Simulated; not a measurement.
The numbers below are computed, except where a source is named.
Pa42+, configuration [Kr] 4d10 4f3 (the NIST ground configuration). Level of theory: Dirac Kohn-Sham, exchange-only PBE, spin-unpolarised, spherical densities, finite nucleus; open shells fill j = l - 1/2 first; Fermi nuclear charge, rms radius 5.6995 fm (a radial shooting solver on a logarithmic mesh with Libxc functionals).

Spin-orbit splittings of the eigenvalues, e(l+1/2) - e(l-1/2), with zeta = 2 splitting/(2l+1) and mean radii in bohr:

shell,occ.,splitting (eV),zeta (eV),<r> j=l-1/2,<r> j=l+1/2
2p,6,3625,2417,0.04660,0.05669
3p,6,842.6,561.7,0.1399,0.1576
3d,10,172.3,68.90,0.1360,0.1412
4p,6,251.5,167.7,0.3065,0.3356
4d,10,49.92,19.97,0.3254,0.3335
4f,3,14.72,4.205,0.3064,0.3100

Run time: the calculation behind this took 0.11 s of wall time on one thread (processor not recorded).
